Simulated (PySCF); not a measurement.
# Atomic charges by several schemes

C5H6Cl2.
Z-matrix (Å and degrees, PBE0-D3(BJ)/def2-SVP geometry), rows numbered from 1:
```
C 
C   1  1.3380
C   2  1.4646  1  127.19
C   3  1.3444  2  120.75  1  -179.87
C   3  1.5024  2  121.81  1     0.18
Cl  5  1.7868  3  112.09  2    62.52
Cl  5  1.7868  3  112.12  2   -62.67
H   1  1.0926  2  120.38  3  -179.98
H   1  1.0915  2  122.34  3     0.02
H   2  1.0955  1  118.83  3   179.99
H   4  1.0931  3  120.77  2     0.02
H   4  1.0928  3  121.91  2  -179.99
H   5  1.0951  3  110.19  2   179.93
```

Density: PBE0/pcSseg-1 (PySCF); schemes: Mulliken, IAO, Hirshfeld and ESP-fitted. Geometry: PBE0-D3(BJ)/def2-SVP, one conformer, isolated molecule.

**Question.** Atoms with like bonding are taken together and averaged. Which atoms carry the highest charge in the Mulliken, IAO, Hirshfeld and ESP-fitted schemes?

**Answer.** The schemes don't all agree: Mulliken H13 (+0.201); IAO H13 (+0.184); Hirshfeld H11 (+0.057); ESP-fitted H13 (+0.362).

**Question.** Which atoms carry the lowest charge in the Mulliken, IAO, Hirshfeld and ESP-fitted schemes?

**Answer.** The schemes don't all agree: Mulliken C5 (-0.230); IAO C1 and C4 (-0.286); Hirshfeld C1 (-0.093); ESP-fitted C5 (-0.671).

**Question.** At which atom do the 4 schemes differ most?

**Answer.** At C5: from -0.671 (ESP-fitted) to +0.038 e (Hirshfeld), 0.709 e apart.

**Question.** Tabulate the Mulliken, IAO, Hirshfeld and ESP-fitted charges.

**Answer.** In e; atoms taken as equivalent share a row and are averaged (×n: the atom named and its like, n in all):

```tsv
atom	environment	Mulliken	IAO	Hirshfeld	ESP-fitted
C1	terminal =CH2 carbon	-0.112	-0.286	-0.093	-0.330
C2	alkene CH carbon	-0.122	-0.147	-0.057	-0.227
C3	fully substituted alkene carbon	-0.210	+0.003	-0.012	+0.356
C4	terminal =CH2 carbon	-0.057	-0.286	-0.079	-0.425
C5	CHCl2 carbon	-0.230	-0.097	+0.038	-0.671
Cl6/Cl7	alkyl chlorine	-0.047	-0.070	-0.044	+0.020
H8	vinylic hydrogen	+0.129	+0.156	+0.054	+0.174
H9	vinylic hydrogen	+0.140	+0.156	+0.026	+0.193
H10	vinylic hydrogen	+0.102	+0.147	+0.049	+0.167
H11	vinylic hydrogen	+0.130	+0.157	+0.057	+0.175
H12	vinylic hydrogen	+0.124	+0.152	+0.054	+0.187
H13	methine hydrogen	+0.201	+0.184	+0.051	+0.362
```

Mean size of the charges over all atoms: ESP-fitted 0.254 e, IAO 0.147 e, Mulliken 0.127 e, Hirshfeld 0.051 e. Each set sums to the total charge, 0, to within 0.001 e. The ESP scheme fits charges at the nuclei, held to the total charge, to the electrostatic potential on points at 1.4 to 2.0 times the van der Waals radii.

**Question.** How closely do the schemes follow one another over all atoms?

**Answer.** Correlation coefficient and root-mean-square difference: IAO with Hirshfeld 0.91, 0.118 e; IAO with ESP-fitted 0.79, 0.203 e; Mulliken with IAO 0.76, 0.108 e; Mulliken with ESP-fitted 0.64, 0.242 e; Mulliken with Hirshfeld 0.61, 0.114 e; Hirshfeld with ESP-fitted 0.50, 0.282 e.

**Question.** How many electrons does the Mulliken scheme count on C2?

**Answer.** Z − q = 6 − (-0.122) = 6.122.

**Question.** Sum the charges by element.

**Answer.** 
```csv
element,atoms,Mulliken,IAO,Hirshfeld,ESP-fitted
C,5,-0.732,-0.813,-0.203,-1.297
Cl,2,-0.094,-0.139,-0.088,+0.040
H,6,+0.826,+0.952,+0.291,+1.257
```

The PBE0/pcSseg-1 NMR shielding run behind this (13 atoms in its input) took 28 s on one thread (processor not recorded).
